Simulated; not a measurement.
All-electron atom: the thorium ion Th2+ in [Rn] 5f1 6d1 (the NIST ground configuration).

Calculated with a radial shooting solver on a logarithmic mesh with Libxc functionals: Dirac Kohn-Sham, LDA (Slater exchange, Perdew-Wang correlation), spin-unpolarised, spherical densities, finite nucleus; open shells are shared between the two j in proportion to 2j + 1; Fermi nuclear charge, rms radius 5.7848 fm.

Energy parts (eV):
total: -721319.56
kinetic: 871959.31
electron-nucleus: -1850524.21
Hartree: 269372.50
exchange-correlation: -12127.16

Orbitals (lengths in bohr, moments of r in powers of bohr; <r^-3> diverges for s and p1/2):
1s1/2: occ. 2; eigenvalue (eV) -109591.9; <1/r> 117.7; <r^2> 0.0002791
2s1/2: occ. 2; eigenvalue (eV) -20310.66; <1/r> 29.63; <r^2> 0.004125
2p1/2: occ. 2; eigenvalue (eV) -19595.30; <1/r> 29.62; <r^2> 0.002851
2p3/2: occ. 4; eigenvalue (eV) -16166.24; <1/r> 22.21; <r^-3> 32600; <r^2> 0.004019
3s1/2: occ. 2; eigenvalue (eV) -5095.338; <1/r> 10.81; <r^2> 0.02668
3p1/2: occ. 2; eigenvalue (eV) -4765.282; <1/r> 10.73; <r^2> 0.02399
3p3/2: occ. 4; eigenvalue (eV) -3980.079; <1/r> 8.771; <r^-3> 8005; <r^2> 0.03015
3d3/2: occ. 4; eigenvalue (eV) -3443.965; <1/r> 8.677; <r^-3> 1422; <r^2> 0.02268
3d5/2: occ. 6; eigenvalue (eV) -3282.656; <1/r> 8.273; <r^-3> 1108; <r^2> 0.02433
4s1/2: occ. 2; eigenvalue (eV) -1286.028; <1/r> 4.630; <r^2> 0.1245
4p1/2: occ. 2; eigenvalue (eV) -1137.583; <1/r> 4.525; <r^2> 0.1244
4p3/2: occ. 4; eigenvalue (eV) -934.9705; <1/r> 3.848; <r^-3> 2084; <r^2> 0.1527
4d3/2: occ. 4; eigenvalue (eV) -694.7607; <1/r> 3.667; <r^-3> 345.3; <r^2> 0.1532
4d5/2: occ. 6; eigenvalue (eV) -657.2641; <1/r> 3.525; <r^-3> 262.0; <r^2> 0.1623
4f5/2: occ. 6; eigenvalue (eV) -341.8211; <1/r> 3.248; <r^-3> 63.50; <r^2> 0.1589
4f7/2: occ. 8; eigenvalue (eV) -332.2616; <1/r> 3.195; <r^-3> 59.59; <r^2> 0.1636
5s1/2: occ. 2; eigenvalue (eV) -290.0388; <1/r> 2.038; <r^2> 0.5454
5p1/2: occ. 2; eigenvalue (eV) -233.2678; <1/r> 1.927; <r^2> 0.5967
5p3/2: occ. 4; eigenvalue (eV) -186.6178; <1/r> 1.677; <r^-3> 477.5; <r^2> 0.7348
5d3/2: occ. 4; eigenvalue (eV) -103.2978; <1/r> 1.449; <r^-3> 63.93; <r^2> 0.9560
5d5/2: occ. 6; eigenvalue (eV) -96.4799; <1/r> 1.396; <r^-3> 47.81; <r^2> 1.018
6s1/2: occ. 2; eigenvalue (eV) -55.9217; <1/r> 0.8554; <r^2> 2.688
6p1/2: occ. 2; eigenvalue (eV) -39.8002; <1/r> 0.7555; <r^2> 3.392
6p3/2: occ. 4; eigenvalue (eV) -32.1822; <1/r> 0.6554; <r^-3> 75.55; <r^2> 4.337
6d3/2: occ. 0.4; eigenvalue (eV) -14.2878; <1/r> 0.4501; <r^-3> 5.722; <r^2> 8.992
5f5/2: occ. 0.428571; eigenvalue (eV) -14.1542; <1/r> 0.8234; <r^-3> 4.279; <r^2> 3.321
6d5/2: occ. 0.6; eigenvalue (eV) -13.6863; <1/r> 0.4333; <r^-3> 4.211; <r^2> 9.635
5f7/2: occ. 0.571429; eigenvalue (eV) -13.5517; <1/r> 0.8011; <r^-3> 3.887; <r^2> 3.525

The highest occupied level is 5f7/2 at -13.552 eV. The density falls to 0.001 e/bohr^3 at r = 4.15 bohr.

The calculation behind this took 0.43 s of wall time on one thread (processor not recorded).
